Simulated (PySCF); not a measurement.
Screening by computed properties: pick the candidate that meets the target.

Each SMILES stands for a single optimised conformer of the isolated species, non-relativistic unless stated. Electronic properties by PySCF.

Dipoles, sizes and rotational constants follow the conformer. The torsions of the flexible species, by atom-mapped SMILES:
- `[CH3:1][O:2][P:3](=[O:4])([O:5][CH3:6])[O:7][CH3:8]`: C1–O2–P3–O4 -40°, O2–P3–O5–C6 87°, O2–P3–O7–C8 -167°
- `[CH:1]#[C:2][C@H:3]([CH3:4])[C:5]([F:6])=[C:7]([F:8])[F:9]`: C2–C3–C5–F6 -131°

Task: Wanted: dipole moment below 0.8 D (B3LYP/def2-SVPD) and lowest triplet excitation (Tamm–Dancoff) above 9 eV (TDA B3LYP/def2-SVPD), at GFN2-xTB geometries. Which candidate meets both?
A. `p1ccc([SiH3])cc1C` (C6H9PSi)
B. `C#C[C@H](C)C(F)=C(F)F` (C6H5F3)
C. `O(P(=O)(OC)OC)C` (C3H9O4P)
D. `C` (CH4)

Result: D. Computed values:
```
                       species  dipole moment  lowest triplet excitation (Tamm–Dancoff)
                       C (CH4)         0.00 D                                   9.97 eV
     O(P(=O)(OC)OC)C (C3H9O4P)         0.67 D                                   7.48 eV
   p1ccc([SiH3])cc1C (C6H9PSi)         0.91 D                                   3.16 eV
C#C[C@H](C)C(F)=C(F)F (C6H5F3)         1.90 D                                   4.46 eV
```

Task: Wanted: static isotropic polarisability between 40 au and 72 au (B3LYP/def2-SVPD) and lowest singlet excitation below 7 eV (TDDFT B3LYP/def2-SVPD), at GFN2-xTB geometries. Which candidate meets both?
A. `O(P(=O)(OC)OC)C` (C3H9O4P)
B. `C` (CH4)
C. `p1ccc([SiH3])cc1C` (C6H9PSi)
D. `C#C[C@H](C)C(F)=C(F)F` (C6H5F3)

Result: D. Computed values:
```csv
species,static isotropic polarisability,lowest singlet excitation
C (CH4),16.4 au,10.36 eV
C#C[C@H](C)C(F)=C(F)F (C6H5F3),71.2 au,6.40 eV
O(P(=O)(OC)OC)C (C3H9O4P),73.1 au,7.67 eV
p1ccc([SiH3])cc1C (C6H9PSi),124.1 au,4.56 eV
```

Run times: 4 timed runs behind this (TDDFT B3LYP/def2-SVPD; inputs of 5 to 17 atoms) took 0.9 to 71 s of wall time each, on one thread of Arm Neoverse V1 (where recorded). Some hosts were shared, so the times are rough.
